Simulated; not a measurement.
Results of a calculation; reference values are marked as such.
Correlation energies from several functionals, in hartree. Species: Xe [Xe]; Sb [Kr] 4d10 5s2 5p3; Lr3+ [Rn] 5f14. Code: a radial shooting solver on a logarithmic mesh with Libxc functionals. Model: non-relativistic Kohn-Sham, exchange-only B88, spin-polarised, spherical densities, point nucleus. Every spin shell is full or empty, so the densities are truly spherical. Functionals are evaluated on that one density, not self-consistently.

functional,Xe,Sb,Lr3+
PW92,-5.1764,-4.8313,-10.978
VWN5,-5.1983,-4.8528,-11.021
PZ,-5.1771,-4.8282,-10.992
Wigner,-2.8808,-2.6476,-5.4639
Chachiyo,-5.1091,-4.7668,-10.870
PBE,-2.9141,-2.6997,-6.6179
LYP,-2.7447,-2.5527,-5.6293
P86,-3.3060,-3.0629,-7.3986
PW91,-3.1449,-2.9167,-7.0783
TPSS,-2.9162,-2.7000,-6.6143
revTPSS,-2.9518,-2.7335,-6.6582
SCAN,-2.9051,-2.6985,-6.6765
r2SCAN,-2.9237,-2.7152,-6.6779
B95,-3.5518,-3.2810,-8.2972
Tao-Mo,-2.8158,-2.6064,-6.5017

Timing: 3 timed runs behind this needed 0.31 to 0.49 s of wall time each, on one thread (processor not recorded).
